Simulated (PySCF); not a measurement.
Ranking problems on computed properties.

Each SMILES stands for a single optimised conformer of the isolated species (atoms past krypton carry core potentials, spin–orbit coupling is left out). Electronic properties by PySCF.

The conformers computed, where there is a choice (atom-mapped SMILES and torsion angles):
- `[Cl:1][B:2]([Cl:3])[C@H:4]1[CH2:5][S:6][BH:7][S:8]1`: Cl1–B2–C4–C5 -29°
- `[CH2:1]=[N:2][Si@H:3]([CH3:4])[O:5][CH2:6][CH2:7][C:8]#[N:9]`: C1–N2–Si3–C4 -122°, N2–Si3–O5–C6 -23°, Si3–O5–C6–C7 -90°, O5–C6–C7–C8 67°
- `[CH3:1][Si:2]([CH3:3])([CH3:4])[Si:5]([CH3:6])([Cl:7])[Cl:8]`: C1–Si2–Si5–C6 60°
- `[CH3:1][CH2:2][O:3][SiH2:4][n:5]1[cH:6][cH:7][n:8][cH:9]1`: C1–C2–O3–Si4 174°, C2–O3–Si4–N5 -56°, O3–Si4–N5–C6 -66°
- `[BH3-:1][N+:2]([CH3:3])([CH3:4])[CH2:5][CH:6]([F:7])[F:8]`: B1–N2–C5–C6 50°, N2–C5–C6–F7 67°

The conformers of `C#C[Si]1(OC)NCCN1`, `CO[C@]1(C#N)CCN[SiH2]1` and `CC(C)N1[SiH2]CC[SiH2]1` aren't listed.

Question: Rank by lowest triplet excitation (Tamm–Dancoff), lowest first (TDA PBE0/def2-SVPD at PBE0-D3(BJ)/def2-SVP geometries).
A. `C1[SiH2]N(C(C)C)[SiH2]C1`
B. `[N]#[Mo]([NH2])([NH2])[NH2]`
C. `C1CN[Si](N1)(C#C)OC`
D. `CO[C@]1(C#N)CCN[SiH2]1`
E. `ClB(Cl)[C@H]1CSBS1`
F. `C=N[Si@H](C)OCCC#N`

Answer: F (3.42 eV), E (3.95 eV), B (4.19 eV), C (4.78 eV), D (5.44 eV), A (5.64 eV).

Question: Rank by lowest singlet excitation, highest first (TDDFT PBE0/def2-SVPD at PBE0-D3(BJ)/def2-SVP geometries).
A. `Cl[Si]([Si](C)(C)C)(C)Cl`
B. `CC(C)N1[SiH2]CC[SiH2]1`
C. `[N]#[Mo]([NH2])([NH2])[NH2]`
D. `ClB(Cl)[C@H]1CSBS1`
E. `CCO[SiH2]N1C=CN=C1`
F. `C#C[Si]1(OC)NCCN1`

Answer: A (6.32 eV), E (6.00 eV), B (5.85 eV), F (5.41 eV), C (4.99 eV), D (4.17 eV).

Question: By how much do the two ends of that ranking differ?

Answer: By 2.15 eV, between `C[Si](C)(C)[Si](C)(Cl)Cl` and `ClB(Cl)[C@H]1CSBS1`.

Question: Rank by HOMO energy, highest first (PBE0/def2-SVPD at PBE0-D3(BJ)/def2-SVP geometries).
A. `CC(C)N1[SiH2]CC[SiH2]1`
B. `CO[C@]1(C#N)CCN[SiH2]1`
C. `C#C[Si]1(OC)NCCN1`
D. `ClB([C@@H]1SBSC1)Cl`
E. `CCO[SiH2]n1ccnc1`

Answer: C (-6.51 eV), A (-6.69 eV), E (-6.80 eV), B (-7.06 eV), D (-7.25 eV).

Question: Rank by HOMO–LUMO gap, highest first (PBE0/def2-SVPD at PBE0-D3(BJ)/def2-SVP geometries).
A. `C[Si](C)(C)[Si](C)(Cl)Cl`
B. `[N]#[Mo]([NH2])([NH2])[NH2]`
C. `c1ncn([SiH2]OCC)c1`
D. `C=N[Si@H](C)OCCC#N`
E. `CO[C@]1(C#N)CCN[SiH2]1`

Answer: A (7.49 eV), E (7.08 eV), C (6.78 eV), B (6.21 eV), D (6.10 eV).

Question: By how much do the two ends of that ranking differ?

Answer: By 1.39 eV, between `C[Si](C)(C)[Si](C)(Cl)Cl` and `C=N[Si@H](C)OCCC#N`.

Question: Rank by static isotropic polarisability, lowest first (PBE0/def2-SVPD at PBE0-D3(BJ)/def2-SVP geometries).
A. `C[Si](C)(C)[Si](C)(Cl)Cl`
B. `[N]#[Mo]([NH2])([NH2])[NH2]`
C. `CO[C@]1(C#N)CCN[SiH2]1`
D. `CC(C)N1[SiH2]CC[SiH2]1`

Answer: B (74.5 au), C (98.2 au), D (117.7 au), A (130.3 au).

Question: Rank by smallest rotational constant, lowest first (PBE0-D3(BJ)/def2-SVP).
A. `ClB(Cl)[C@H]1CSBS1`
B. `CCO[SiH2]n1ccnc1`
C. `C[Si](C)(C)[Si](C)(Cl)Cl`
D. `[BH3-][N+](C)(C)CC(F)F`
E. `C=N[Si@H](C)OCCC#N`

Answer: A (0.538 GHz), C (0.653 GHz), B (0.709 GHz), E (0.809 GHz), D (1.174 GHz).

Question: Give the two extremes of that set in cm⁻¹.

Answer: `ClB(Cl)[C@H]1CSBS1`: 0.0179 cm⁻¹; `[BH3-][N+](C)(C)CC(F)F`: 0.0392 cm⁻¹.

Wall time of the runs: PBE0-D3(BJ)/def2-SVP geometry optimisation (5 runs, 12 to 20 atoms), 57 s to 17 min each; TDDFT PBE0/def2-SVPD (8 runs, 11 to 23 atoms), 63 s to 13 min each. They ran on one thread of various AMD EPYC, Arm Neoverse and Intel Xeon processors (where recorded). This isn't a like-for-like benchmark. Some hosts were shared with other jobs.
